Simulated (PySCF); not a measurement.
Record of a relaxation.

Species: ZrCp2Cl2, C10H10Cl2Zr (singlet state).
Bonds: Zr1–C2, Zr1–C3, Zr1–C4, Zr1–C5, Zr1–C6, Zr1–C12, Zr1–C13, Zr1–C14, Zr1–C15, Zr1–C16, Zr1–Cl22, Zr1–Cl23, C2–C3, C2–C6, C3–C4, C4–C5, C5–C6, C12–C13, C12–C16, C13–C14, C14–C15, C15–C16. Hydrogens: H7 on C2; H8 on C3; H9 on C4; H10 on C5; H11 on C6; H17 on C12; H18 on C13; H19 on C14; H20 on C15; H21 on C16.

Method: PySCF, PBE0-D3(BJ)/def2-SVP geometry optimisation, gas phase, def2 core potentials past Kr; density fitting, grid level 1; the optimiser is geomeTRIC in internal coordinates, started from a GFN2-xTB structure with every atom displaced at random (about 0.03 Å). 8 of its 14 geometries are shown. The frame can shift and turn from step to step; on so coarse a grid that alone can change the energy by a few meV, and forces under 0.02 eV/Å are noise.

Step 0: E = -36827.9355 eV, largest atomic force 6.692 eV/Å
```
atom  x, y, z in Å  |  force x, y, z in eV/Å
Zr1     0.755   -0.078    0.013   -2.949   1.837  -0.467
C2     -1.335    0.174    1.442    1.200   0.666   0.984
C3     -0.464    1.175    1.841    3.869  -0.049   1.837
C4      0.820    0.535    2.421   -6.013  -1.982  -2.166
C5      0.500   -0.882    2.309    1.617   1.663   1.883
C6     -0.753   -1.064    1.705   -0.203  -1.830   0.335
H7     -2.306    0.356    1.121   -1.866   0.195  -0.993
H8     -0.541    2.268    1.869   -0.423  -0.210  -0.438
H9      1.547    1.030    2.985    1.525   0.723   0.530
H10     1.140   -1.637    2.790   -0.259  -0.044  -0.578
H11    -1.260   -2.048    1.632    0.377   0.554  -0.278
C12    -1.155   -0.616   -1.509   -2.983   2.211   0.708
C13    -0.074   -1.133   -2.105    2.828  -2.288  -1.084
C14     0.798   -0.082   -2.443    2.804  -1.744  -2.152
C15     0.165    1.085   -2.162   -1.032   3.971  -0.136
C16    -1.067    0.837   -1.553   -0.210  -1.980  -0.065
H17    -2.054   -1.147   -1.268   -0.459  -0.431   0.531
H18     0.171   -2.196   -2.249   -0.195   0.335   0.100
H19     1.790   -0.203   -2.976   -1.169   0.198   0.801
H20     0.442    2.133   -2.413    0.380  -0.852   0.233
H21    -1.905    1.503   -1.382    0.183   0.300   0.387
Cl22    2.318    1.630   -0.014    0.955   1.284   0.017
Cl23    2.325   -1.651   -0.075    2.025  -2.527   0.010
```

Step 2: E = -36829.4054 eV, largest atomic force 0.773 eV/Å
```
atom  x, y, z in Å  |  force x, y, z in eV/Å
Zr1     0.732   -0.070    0.014   -0.203   0.398  -0.420
C2     -1.362    0.204    1.449   -0.150  -0.067  -0.037
C3     -0.439    1.182    1.861    0.223   0.207   0.045
C4      0.683    0.527    2.422   -0.029   0.004   0.773
C5      0.450   -0.859    2.372    0.062   0.021   0.176
C6     -0.797   -1.070    1.726    0.050   0.065   0.190
H7     -2.352    0.394    1.026    0.221  -0.067  -0.052
H8     -0.515    2.267    1.818   -0.237   0.021  -0.205
H9      1.500    1.043    2.931    0.112  -0.175  -0.301
H10     1.109   -1.619    2.783    0.043  -0.113  -0.155
H11    -1.270   -2.039    1.575   -0.010  -0.019  -0.145
C12    -1.184   -0.601   -1.522    0.010   0.050  -0.251
C13    -0.038   -1.162   -2.124    0.292   0.100   0.103
C14     0.829   -0.101   -2.500   -0.260  -0.015  -0.136
C15     0.184    1.120   -2.192   -0.212  -0.123   0.159
C16    -1.043    0.818   -1.558   -0.117  -0.322  -0.259
H17    -2.075   -1.140   -1.196    0.135  -0.028   0.137
H18     0.203   -2.219   -2.232   -0.099  -0.039   0.010
H19     1.801   -0.219   -2.970    0.130   0.027   0.017
H20     0.537    2.129   -2.383    0.228  -0.004   0.026
H21    -1.831    1.519   -1.284    0.189   0.114   0.177
Cl22    2.357    1.726    0.002   -0.131  -0.049   0.058
Cl23    2.378   -1.840   -0.038   -0.248   0.015   0.089
```

Step 4: E = -36829.5283 eV, largest atomic force 0.304 eV/Å
```
atom  x, y, z in Å  |  force x, y, z in eV/Å
Zr1     0.705   -0.058    0.013   -0.171   0.242  -0.065
C2     -1.367    0.214    1.430    0.107  -0.051   0.002
C3     -0.450    1.202    1.855   -0.119  -0.008  -0.043
C4      0.646    0.545    2.471    0.136   0.056   0.056
C5      0.423   -0.840    2.401   -0.058  -0.171  -0.043
C6     -0.813   -1.056    1.731    0.082   0.055   0.036
H7     -2.323    0.389    0.940   -0.005   0.032   0.021
H8     -0.559    2.279    1.732   -0.018   0.007   0.023
H9      1.524    1.036    2.887   -0.002  -0.025  -0.024
H10     1.101   -1.619    2.743    0.007   0.007   0.033
H11    -1.265   -2.025    1.519    0.004   0.003   0.009
C12    -1.179   -0.605   -1.534    0.136  -0.157  -0.061
C13    -0.023   -1.172   -2.122   -0.103   0.011   0.059
C14     0.831   -0.114   -2.513    0.080   0.042   0.047
C15     0.197    1.109   -2.186    0.098  -0.146  -0.043
C16    -1.035    0.808   -1.567   -0.038   0.112  -0.039
H17    -2.036   -1.155   -1.147    0.000  -0.012   0.008
H18     0.202   -2.233   -2.215   -0.046  -0.009  -0.024
H19     1.822   -0.227   -2.952   -0.007   0.019  -0.002
H20     0.619    2.099   -2.338   -0.030   0.023  -0.002
H21    -1.762    1.539   -1.215    0.006  -0.012   0.014
Cl22    2.310    1.744    0.027    0.013   0.009   0.027
Cl23    2.290   -1.874    0.018   -0.072  -0.026   0.009
```

Step 6: E = -36829.5383 eV, largest atomic force 0.286 eV/Å
```
atom  x, y, z in Å  |  force x, y, z in eV/Å
Zr1     0.697   -0.049    0.009   -0.176   0.225  -0.003
C2     -1.358    0.215    1.441   -0.025  -0.002  -0.025
C3     -0.448    1.205    1.865    0.061  -0.002   0.018
C4      0.658    0.551    2.475   -0.016  -0.054  -0.056
C5      0.433   -0.838    2.406    0.090   0.015  -0.003
C6     -0.802   -1.053    1.741    0.000  -0.068  -0.010
H7     -2.318    0.392    0.961   -0.018   0.008   0.004
H8     -0.568    2.282    1.749    0.007   0.002   0.011
H9      1.546    1.037    2.873    0.003   0.016   0.025
H10     1.115   -1.613    2.747   -0.006   0.003   0.010
H11    -1.253   -2.022    1.530   -0.006   0.006   0.007
C12    -1.181   -0.611   -1.543   -0.048   0.059   0.033
C13    -0.029   -1.174   -2.129    0.072  -0.066  -0.017
C14     0.829   -0.116   -2.517    0.085  -0.077   0.020
C15     0.194    1.102   -2.196    0.001   0.054   0.002
C16    -1.042    0.807   -1.579    0.036  -0.053   0.019
H17    -2.032   -1.166   -1.150   -0.010   0.010  -0.009
H18     0.185   -2.237   -2.230   -0.004   0.002  -0.001
H19     1.821   -0.225   -2.954   -0.007  -0.006  -0.011
H20     0.613    2.095   -2.350   -0.023   0.004   0.002
H21    -1.764    1.539   -1.221   -0.017  -0.008  -0.004
Cl22    2.303    1.753    0.030    0.005  -0.012  -0.007
Cl23    2.257   -1.883    0.019   -0.002  -0.057  -0.006
```

Step 7: E = -36829.5427 eV, largest atomic force 0.194 eV/Å
```
atom  x, y, z in Å  |  force x, y, z in eV/Å
Zr1     0.692   -0.042    0.005   -0.123   0.149   0.019
C2     -1.350    0.217    1.450   -0.044  -0.006   0.002
C3     -0.439    1.208    1.871    0.067   0.004   0.018
C4      0.671    0.554    2.471   -0.024  -0.060  -0.041
C5      0.447   -0.834    2.404    0.087   0.051   0.007
C6     -0.790   -1.051    1.747   -0.021  -0.045  -0.013
H7     -2.316    0.396    0.982   -0.003  -0.009  -0.003
H8     -0.565    2.285    1.764    0.012  -0.001  -0.007
H9      1.562    1.040    2.863   -0.007   0.019   0.026
H10     1.133   -1.607    2.746   -0.010  -0.009  -0.010
H11    -1.242   -2.021    1.541   -0.007   0.005  -0.001
C12    -1.186   -0.614   -1.543   -0.067   0.059   0.035
C13    -0.035   -1.178   -2.129    0.086  -0.044  -0.033
C14     0.824   -0.120   -2.519    0.034  -0.054   0.002
C15     0.186    1.099   -2.202   -0.026   0.058   0.012
C16    -1.048    0.804   -1.583    0.037  -0.058   0.025
H17    -2.036   -1.169   -1.148   -0.010   0.015  -0.009
H18     0.174   -2.241   -2.235    0.014   0.003   0.014
H19     1.815   -0.227   -2.958   -0.004  -0.015  -0.009
H20     0.599    2.093   -2.361    0.000  -0.004   0.002
H21    -1.771    1.534   -1.223   -0.013   0.000  -0.012
Cl22    2.299    1.759    0.022    0.009  -0.016  -0.017
Cl23    2.234   -1.894    0.013    0.013  -0.041  -0.008
```

Step 9: E = -36829.5462 eV, largest atomic force 0.040 eV/Å
```
atom  x, y, z in Å  |  force x, y, z in eV/Å
Zr1     0.684   -0.034   -0.001   -0.023   0.025   0.021
C2     -1.341    0.222    1.463   -0.004  -0.004   0.024
C3     -0.423    1.213    1.876   -0.011  -0.001   0.008
C4      0.692    0.558    2.465    0.019  -0.009  -0.004
C5      0.469   -0.829    2.398    0.007   0.005   0.008
C6     -0.777   -1.046    1.755   -0.005   0.010   0.002
H7     -2.313    0.402    1.008    0.008  -0.009  -0.010
H8     -0.548    2.290    1.773    0.007   0.000  -0.012
H9      1.583    1.046    2.854   -0.009   0.005   0.004
H10     1.157   -1.602    2.735   -0.005  -0.011  -0.014
H11    -1.232   -2.016    1.554   -0.001   0.001  -0.006
C12    -1.197   -0.615   -1.538    0.010  -0.015  -0.002
C13    -0.047   -1.183   -2.124   -0.010   0.007  -0.012
C14     0.812   -0.128   -2.520   -0.007   0.022  -0.010
C15     0.175    1.095   -2.207   -0.013  -0.012  -0.005
C16    -1.058    0.801   -1.583   -0.002   0.001   0.012
H17    -2.049   -1.166   -1.140   -0.004   0.005  -0.001
H18     0.162   -2.247   -2.225    0.013   0.001   0.015
H19     1.799   -0.238   -2.965    0.001  -0.010   0.003
H20     0.583    2.089   -2.373    0.015  -0.005  -0.001
H21    -1.783    1.531   -1.227    0.000   0.005  -0.011
Cl22    2.301    1.758    0.001    0.010  -0.014  -0.006
Cl23    2.207   -1.911    0.001    0.004   0.002  -0.003
```

Step 11: E = -36829.5464 eV, largest atomic force 0.024 eV/Å
```
atom  x, y, z in Å  |  force x, y, z in eV/Å
Zr1     0.681   -0.034   -0.001   -0.004  -0.003   0.003
C2     -1.337    0.228    1.470    0.009   0.005   0.003
C3     -0.413    1.216    1.878   -0.018  -0.004   0.002
C4      0.701    0.557    2.463    0.013   0.009   0.001
C5      0.473   -0.830    2.396   -0.016  -0.014   0.000
C6     -0.777   -1.042    1.758    0.007   0.004   0.005
H7     -2.309    0.410    1.014    0.002   0.003  -0.003
H8     -0.533    2.294    1.771    0.002   0.001   0.000
H9      1.593    1.044    2.852    0.001  -0.003  -0.004
H10     1.159   -1.607    2.726    0.001   0.001   0.000
H11    -1.236   -2.009    1.557    0.002  -0.001  -0.001
C12    -1.204   -0.611   -1.534    0.017  -0.013  -0.005
C13    -0.056   -1.184   -2.121   -0.023   0.005   0.001
C14     0.805   -0.133   -2.521    0.003   0.011  -0.002
C15     0.173    1.093   -2.210    0.003  -0.013  -0.008
C16    -1.060    0.804   -1.583   -0.004   0.010   0.001
H17    -2.059   -1.156   -1.136    0.001  -0.001   0.002
H18     0.154   -2.248   -2.214   -0.001   0.000   0.001
H19     1.792   -0.249   -2.967    0.002   0.000   0.004
H20     0.587    2.085   -2.378    0.002   0.000  -0.001
H21    -1.783    1.539   -1.231    0.003   0.002  -0.001
Cl22    2.311    1.745   -0.008    0.002  -0.004   0.003
Cl23    2.195   -1.921   -0.004   -0.001   0.006  -0.001
```

Step 13: E = -36829.5463 eV, largest atomic force under 0.02 eV/Å
```
atom  x, y, z in Å  |  force x, y, z in eV/Å
Zr1     0.681   -0.035   -0.001   -0.007  -0.001   0.001
C2     -1.337    0.230    1.470    0.003   0.003  -0.001
C3     -0.412    1.216    1.878   -0.007  -0.003   0.003
C4      0.702    0.556    2.463    0.005   0.004   0.000
C5      0.472   -0.830    2.396   -0.008  -0.007   0.000
C6     -0.778   -1.041    1.759    0.003   0.000   0.002
H7     -2.308    0.412    1.014    0.000   0.003  -0.001
H8     -0.530    2.294    1.771    0.001   0.001   0.001
H9      1.595    1.042    2.852    0.002  -0.002  -0.003
H10     1.157   -1.609    2.725    0.001   0.001   0.001
H11    -1.238   -2.008    1.557    0.001   0.000   0.000
C12    -1.205   -0.610   -1.534    0.005  -0.002  -0.001
C13    -0.058   -1.184   -2.121   -0.009   0.001  -0.001
C14     0.805   -0.133   -2.521    0.004   0.001  -0.001
C15     0.174    1.093   -2.210    0.001  -0.005  -0.004
C16    -1.059    0.806   -1.583    0.000   0.004   0.000
H17    -2.060   -1.154   -1.135    0.001  -0.001   0.002
H18     0.152   -2.248   -2.213   -0.002   0.000   0.000
H19     1.791   -0.251   -2.966    0.001   0.000   0.003
H20     0.590    2.084   -2.378    0.000   0.000   0.000
H21    -1.782    1.541   -1.232    0.002   0.001   0.000
Cl22    2.313    1.742   -0.007    0.001  -0.002   0.002
Cl23    2.193   -1.923   -0.004    0.001   0.003  -0.001
```

**Question.** Summarise the path.

**Answer.** The energy falls by 1.6109 eV from step 0 to step 13; nine tenths of that is first reached at step 2. It never rises by more than 0.2 meV. The largest force goes from 6.692 to under 0.02 eV/Å. Among the bonds Zr1–Cl23 changes most, from 2.224 to 2.419 Å; the atoms move by 0.109 Å rms after alignment.

What follows is the cost of the whole optimisation. The run took 7.6 min wall, 17 min CPU on 2 threads of an Intel Xeon 6975P-C (shared host), and the process peaked at 1.8 GiB of memory.
